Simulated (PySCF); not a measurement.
## MP2, SCS-MP2 and SOS-MP2 from spin components

System: thiophene (C₄H₄S), singlet, geometry from GFN2-xTB. Level: MP2/cc-pVDZ run with PySCF. Sums are taken with unrounded values, so a last digit can differ.

The PySCF input:
```python
from pyscf import gto, scf, mp

mol = gto.Mole()
mol.atom = '''
    S     0.008638   -0.007341    1.192886
    C     0.002988    1.225833   -0.005095
    C    -0.003171   -1.225678   -0.020136
    C    -0.007387    0.715073   -1.261196
    C    -0.010941   -0.699498   -1.269875
    H     0.007731    2.253480    0.299008
    H    -0.003601   -2.256990    0.271334
    H    -0.012358    1.318248   -2.151350
    H    -0.018915   -1.291672   -2.167363
'''
mol.basis = 'cc-pvdz'
mol.charge = 0
mol.spin = 0
mol.verbose = 4
mol.max_memory = 1800
mol.build()

mf = scf.RHF(mol)
mf.kernel()

pt = mp.MP2(mf, frozen=9)
pt.kernel()
print('E(MP2) = %.10f' % pt.e_tot)
```

It gave an SCF energy of -551.320920 Eh, a same-spin correlation energy of -0.175338 Eh and an opposite-spin one of -0.484656 Eh.

Task: Work out the MP2, SCS-MP2 (6/5 and 1/3) and SOS-MP2 (1.3 and 0) correlation and total energies.

Result: MP2: -0.484656 + (-0.175338) = -0.659994 Eh, total -551.980914 Eh, as the program printed. SCS-MP2: 1.2 × (-0.484656) + (-0.175338)/3 = -0.640033 Eh, total -551.960953 Eh. SOS-MP2: 1.3 × (-0.484656) = -0.630053 Eh, total -551.950973 Eh. Opposite spins carry 73 % of the MP2 correlation; same-spin pairs are already kept apart by exchange.
